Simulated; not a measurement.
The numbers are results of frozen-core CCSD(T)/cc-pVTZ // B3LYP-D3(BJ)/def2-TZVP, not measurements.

Input:
```yaml
crystal:
  periodic: [false, false, false]
  atoms:
    - { symbol: N, position_ang: [-2.122065, 0.156022, -0.17832] }
    - { symbol: C, position_ang: [-0.831823, -0.431468, -0.481249] }
    - { symbol: N, position_ang: [0.220701, -0.192853, 0.50311] }
    - { symbol: Si, position_ang: [1.820206, 0.317283, 0.124195] }
    - { symbol: H, position_ang: [-2.016206, 1.141158, 0.037247] }
    - { symbol: H, position_ang: [-2.544546, -0.287166, 0.629212] }
    - { symbol: H, position_ang: [-0.991833, -1.50253, -0.639793] }
    - { symbol: H, position_ang: [-0.487508, -0.017837, -1.43209] }
    - { symbol: H, position_ang: [0.061272, -0.657484, 1.385101] }
    - { symbol: H, position_ang: [2.476732, 0.715569, 1.39113] }
    - { symbol: H, position_ang: [1.733243, 1.466439, -0.809026] }
    - { symbol: H, position_ang: [2.681826, -0.707133, -0.529514] }
basis:
  gaussian: { orbitals: cc-pVTZ }
correlation:
  method: ccsd_t
```

Output:

```
Functional definition: HF
1339 factors; integrals over basis functions are off by at most 1.1e-3 eV
mean field evaluation 1: about -11980.9858 eV, gradient 3.9e1 eV
mean field evaluation 2: about -11981.2016 eV, gradient 3.9e1 eV
mean field evaluation 4: about -11984.7972 eV, gradient 3.8e0 eV
mean field evaluation 8: about -11984.8486 eV, gradient 2.5e-1 eV
mean field evaluation 16: about -11980.9831 eV, gradient 3.9e1 eV
mean field -11984.84881638 eV, -440.4350703796 hartree, gradient 9.3e-7 eV, S^2 0.000000; 0 other end points of the search recorded, 0 dependent functions left out
8 core orbitals not correlated
reference -11984.84881638 eV, -440.4350703796 hartree; 13, 13 occupied and 215, 215 virtual orbitals, 1339 factors
second order -19.96338138 eV of doubles, -0.00000000 eV of singles
cycle   1  -20.57851753 eV  change   -6.2e-1 eV  update   8.9e-2
cycle   2  -21.10128039 eV  change   -5.2e-1 eV  update   2.6e-2
cycle   3  -21.18361274 eV  change   -8.2e-2 eV  update   1.2e-2
cycle   4  -21.17571694 eV  change    7.9e-3 eV  update   2.8e-3
cycle   5  -21.17592420 eV  change   -2.1e-4 eV  update   1.4e-3
cycle   6  -21.17620574 eV  change   -2.8e-4 eV  update   4.5e-4
cycle   7  -21.17598491 eV  change    2.2e-4 eV  update   1.9e-4
cycle   8  -21.17593736 eV  change    4.8e-5 eV  update   6.9e-5
cycle   9  -21.17595137 eV  change   -1.4e-5 eV  update   2.6e-5
perturbative correction -0.78799169 eV, -0.0289581604 hartree
Total energy: -12006.81275944 eV, -441.2422303993 hartree
```

Cost: around 2.9 core-minutes (rough).
